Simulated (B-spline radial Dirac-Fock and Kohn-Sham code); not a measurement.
These are calculated numbers from a B-spline atomic structure program; the model is a relativistic central-field model (Hartree-Slater potential of the initial state, Latter tail, multipole expansion of the photon field, Dirac-Fock thresholds). Kinetic energies are from the vacuum level. Open shells are spread statistically over j, without multiplet splitting. Without correlation, outer binding energies are uncertain by a few eV, most for open f shells.

Question: A free atom or ion in its tabulated ground configuration is ionised with Al Kα (taken as 1486.9 eV) photons and gives these photoelectron lines. Identify it and assign the lines.

| kinetic energy (eV) | relative cross section |
| --- | --- |
| 233.2 | 31.2 |
| 387.6 | 51.7 |
| 411.0 | 100.0 |
| 1292.2 | 5.6 |
| 1342.2 | 5.2 |
| 1345.3 | 10.0 |
| 1427.6 | 1.7 |
| 1428.0 | 2.5 |

Answer: Zn³⁺, [Ar] 3d9. Binding energies are hν less the kinetic energy: 2s 1253.7 eV, 2p1/2 1099.3 eV, 2p3/2 1075.9 eV, 3s 194.7 eV, 3p1/2 144.7 eV, 3p3/2 141.6 eV, 3d3/2 59.30 eV, 3d5/2 58.86 eV.

Question: A free atom or ion in its tabulated ground configuration is ionised with 4000 eV photons and gives these photoelectron lines. Identify it and assign the lines.

```csv
kinetic energy (eV),relative cross section
1916.6,100.0
3665.3,6.9
3701.4,0.42
3702.3,0.82
```

Answer: Si⁷⁺, [He] 2s2 2p3. Binding energies are hν less the kinetic energy: 1s 2083.4 eV, 2s 334.7 eV, 2p1/2 298.6 eV, 2p3/2 297.7 eV.

Question: A free atom or ion in its tabulated ground configuration is ionised with 965 eV photons and gives these photoelectron lines. Identify it and assign the lines.

```csv
kinetic energy (eV),relative cross section
668.0,100.0
947.0,4.3
955.0,0.068
955.0,0.14
```

Answer: C, [He] 2s2 2p2. Binding energies are hν less the kinetic energy: 1s 297.0 eV, 2s 18.03 eV, 2p1/2 10.00 eV, 2p3/2 9.99 eV.

Question: A free atom or ion in its tabulated ground configuration is ionised with 9310 eV photons and gives these photoelectron lines. Identify it and assign the lines.

```
kinetic energy (eV)  relative cross section
             4643.1                    38.4
             4975.5                    54.4
             5634.1                   100.0
             6165.8                    69.9
             6301.0                    90.2
             8141.0                    11.4
             8288.4                    14.1
             8456.4                    24.5
             8694.4                    14.7
             8725.6                    18.9
             9039.1                     2.3
             9046.4                     2.7
             9060.8                     2.8
             9116.9                     3.1
             9152.5                     5.3
             9236.5                     2.4
             9241.5                     3.1
             9269.3                    0.50
             9285.2                    0.45
             9290.2                    0.69
```

Answer: Fr⁺, [Xe] 4f14 5d10 6s2 6p6. Binding energies are hν less the kinetic energy: 3s 4666.9 eV, 3p1/2 4334.5 eV, 3p3/2 3675.9 eV, 3d3/2 3144.2 eV, 3d5/2 3009.0 eV, 4s 1169.0 eV, 4p1/2 1021.6 eV, 4p3/2 853.6 eV, 4d3/2 615.6 eV, 4d5/2 584.4 eV, 4f5/2 270.9 eV, 4f7/2 263.6 eV, 5s 249.2 eV, 5p1/2 193.1 eV, 5p3/2 157.5 eV, 5d3/2 73.45 eV, 5d5/2 68.45 eV, 6s 40.74 eV, 6p1/2 24.82 eV, 6p3/2 19.83 eV.

Question: A free atom or ion in its tabulated ground configuration is ionised with 3300 eV photons and gives these photoelectron lines. Identify it and assign the lines.

```tsv
kinetic energy (eV)	relative cross section
1692.1	100.0
3134.7	5.7
3181.2	0.64
3181.6	1.2
```

Answer: Al³⁺, [He] 2s2 2p6. Binding energies are hν less the kinetic energy: 1s 1607.9 eV, 2s 165.3 eV, 2p1/2 118.8 eV, 2p3/2 118.4 eV.

Cost: 3 of the runs behind this needed 0.88 to 5.6 s of wall time each, on one thread of Arm Neoverse V1. The hosts were shared with other jobs.
